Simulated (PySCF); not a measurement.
One of the candidates below gave these computed data.

- Dipole: 4.66 D [PBE0/pcSseg-1]
- 1H NMR: chemical shifts (computed TMS as zero) by class: 6.38 (1 H), 5.66 (1 H), 4.38 (1 H), 2.23 (3 H), 1.49 (3 H) ppm [GIAO PBE0/pcSseg-1]
- Rotational structure: rotational constants A, B, C: 1.642, 0.617, 0.590 GHz [GFN2-xTB]
- 13C NMR: chemical shifts (computed TMS as zero) by class: 171.8 (1 C), 136.5 (1 C), 123.0 (1 C), 52.5 (1 C), 31.8 (1 C), 20.3 (1 C) ppm [GIAO PBE0/pcSseg-1]
- NMR, other nuclei: isotropic shieldings of nuclei other than C and H, by class: 277 (1 O), 260 (3 F), 196 (1 S) ppm [GIAO PBE0/pcSseg-1]

Electronic properties: PySCF, gas phase, density fitting. Levels stand in brackets. Geometry: GFN2-xTB, one conformer, isolated molecule. NMR values are class means; diastereotopic atoms form classes of their own.

Question: Which candidate is it?
A. `C=Cc1sccc(=O)c1F`
B. `C=Cc1ccc(C(=O)F)s1`
C. `C=C([C@@H](C)C(F)(F)F)[S@@](C)=O`
D. `O=[S@@]1CC[C@@H](CC(F)(F)F)C1`

Answer: C. It is `C=C([C@@H](C)C(F)(F)F)[S@@](C)=O`. Numbering: `[CH2:1]=[C:2]([C@@H:3]([CH3:4])[C:5]([F:6])([F:7])[F:8])[S@@:9]([CH3:10])=[O:11]`. 6 carbons fall into 6 classes; from least to most shielded: fully substituted alkene carbon [C2] (171.8 ppm), CF3 carbon [C5] (136.5 ppm), terminal =CH2 carbon [C1] (123.0 ppm), S-methyl carbon [C10] (52.5 ppm), allylic carbon [C3] (31.8 ppm), methyl carbon [C4] (20.3 ppm). Hydrogen classes from least to most shielded: 1 H on a terminal =CH2 carbon, C1 (6.38 ppm), 1 H on a terminal =CH2 carbon, C1 (5.66 ppm), 1 H on an allylic carbon, C3 (4.38 ppm), 3 H on an S-methyl carbon, C10 (2.23 ppm, a mean of values up to 1.0 ppm apart in this geometry), 3 H on a methyl carbon, C4 (1.49 ppm, a mean of values up to 0.7 ppm apart in this geometry). The other shieldings belong to: 277 ppm, sulfinyl oxygen [O11]; 260 ppm, fluorine of a CF3 group [F6/F7/F8]; 196 ppm, sulfinyl sulfur [S9]. The optimised geometry has point group C1 and is an asymmetric top.

The others, at the same levels:
- `O=[S@@]1CC[C@@H](CC(F)(F)F)C1` fails: its computed 13C shifts are 135.4 (1 C), 66.6 (1 C), 66.3 (1 C), 42.6 (1 C), 38.2 (1 C), 36.9 (1 C) ppm, 1H shifts are 3.67 (1 H), 3.14 (1 H), 2.82 (1 H), 2.67 (1 H), 2.53 (1 H), 2.44 (1 H), 1.74 (1 H), 1.66 (1 H), 0.96 (1 H) ppm and rotational constant A is 2.386 GHz (against 1.642 GHz).
- `C=Cc1sccc(=O)c1F` fails: it has 5 hydrogens where the 1H data count 9; its computed 13C shifts are 174.7 (1 C), 162.6 (1 C), 139.6 (1 C), 139.5 (1 C), 137.1 (1 C), 135.0 (1 C), 126.3 (1 C) ppm, 1H shifts are 7.51 (1 H), 7.34 (1 H), 7.11 (1 H), 6.21 (1 H), 5.94 (1 H) ppm and rotational constant A is 1.769 GHz (against 1.642 GHz).
- `C=Cc1ccc(C(=O)F)s1` fails: it has 5 hydrogens where the 1H data count 9; its computed 13C shifts are 165.1 (1 C), 160.4 (1 C), 146.4 (1 C), 137.9 (1 C), 133.0 (1 C), 133.0 (1 C), 125.3 (1 C) ppm, 1H shifts are 8.10 (1 H), 7.05 (1 H), 7.04 (1 H), 6.47 (1 H), 5.71 (1 H) ppm and rotational constant A is 3.000 GHz (against 1.642 GHz).

Each candidate is one conformer, not necessarily the lowest. Dipoles, sizes and rotational constants follow the conformer. The torsions of the flexible species, by atom-mapped SMILES:
- `[CH2:1]=[C:2]([C@@H:3]([CH3:4])[C:5]([F:6])([F:7])[F:8])[S@@:9]([CH3:10])=[O:11]`: C1–C2–C3–C4 -65°, C2–C3–C5–F6 50°, C1–C2–S9–C10 81°
- `[CH2:1]=[CH:2][c:3]1[s:4][cH:5][cH:6][c:7](=[O:8])[c:9]1[F:10]`: C1–C2–C3–S4 0°
- `[CH2:1]=[CH:2][c:3]1[cH:4][cH:5][c:6]([C:7](=[O:8])[F:9])[s:10]1`: C1–C2–C3–C4 180°, C5–C6–C7–O8 0°

The conformers of `O=[S@@]1CC[C@@H](CC(F)(F)F)C1` aren't listed.

Time and hardware: 4 timed runs behind this (PBE0/pcSseg-1 NMR shielding; inputs of 15 to 20 atoms) took 92 s to 1.8 min of wall time each, on one thread of Intel Xeon at 2.7 GHz (where recorded). Some hosts were shared with other jobs, which can slow a run.
